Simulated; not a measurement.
All-electron atom: W V in [Xe] 4f14 5d2.

Method: scalar-relativistic Kohn-Sham, BLYP, spin-polarised, spherical densities, finite nucleus; open shells are filled with parallel spins first (spin-orbit coupling, left out, can overturn this in heavy ions); Fermi nuclear charge, rms radius 5.3658 fm; computed with a radial shooting solver on a logarithmic mesh with Libxc functionals.

Energy parts (Ry):
part                       energy
total                 -32275.5300
kinetic                35551.9642
electron-nucleus      -79565.6077
Hartree                12382.8211
exchange-correlation    -644.7075

Orbitals (lengths in bohr, moments of r in powers of bohr; <r^-3> diverges for s and p1/2):
orbital,occ.,eigenvalue (Ry),<r^2>,<r^4>,<r^-3>
1s down,1,-5109.694,0.0004631,5.818e-07,-
1s up,1,-5109.693,0.0004631,5.818e-07,-
2s up,1,-884.6448,0.007121,0.00008752,-
2s down,1,-884.6362,0.007121,0.00008752,-
2p up,3,-774.2876,0.005891,0.00006871,19750
2p down,3,-774.2807,0.005891,0.00006870,19750
3s up,1,-206.1779,0.04623,0.003218,-
3s down,1,-206.1755,0.04623,0.003218,-
3p up,3,-173.4841,0.04698,0.003462,4405
3p down,3,-173.4814,0.04698,0.003461,4405
3d up,5,-135.8209,0.03897,0.002675,566.1
3d down,5,-135.8154,0.03897,0.002675,566.0
4s up,1,-45.04734,0.2282,0.07556,-
4s down,1,-45.03960,0.2282,0.07556,-
4p up,3,-34.31934,0.2599,0.1008,1024
4p down,3,-34.31211,0.2599,0.1007,1024
4d up,5,-20.70916,0.3031,0.1484,112.5
4d down,5,-20.70049,0.3029,0.1480,112.5
5s up,1,-8.99546,1.262,2.321,-
5s down,1,-8.91837,1.252,2.287,-
5p up,3,-6.32357,1.693,4.298,152.7
5p down,3,-6.22450,1.682,4.255,155.0
4f up,7,-5.62792,0.4599,0.4905,19.11
4f down,7,-5.60954,0.4547,0.4757,19.19
5d up,2,-3.24507,3.176,16.15,9.812
5d down,0,-3.13222,3.238,17.00,9.786

The highest occupied level is 5d up at -44.151 eV. The density falls to 0.001 e/bohr^3 at r = 3.15 bohr. For comparison, the ionisation energy in NIST's Atomic Spectra Database is 51.6 eV (semi-empirical). In exact Kohn-Sham theory the highest level is minus the ionisation energy, but local and semilocal functionals leave it too shallow, through self-interaction and a potential that decays too fast; potentials with the right tail come closer. Spin moment in Bohr magnetons: 2. Summed over all electrons, <r^2> = 31.25 bohr^2, which gives a Langevin (diamagnetic) susceptibility term of -24.8 x 10^-6 cm^3/mol. The spin density at the nucleus is -10.38 e/bohr^3 (1s -0.06, 2s -0.82, 3s 0.12, 4s 0.87, 5s -10.49).

Cost: the calculation behind this took 0.32 s on one thread (processor not recorded).
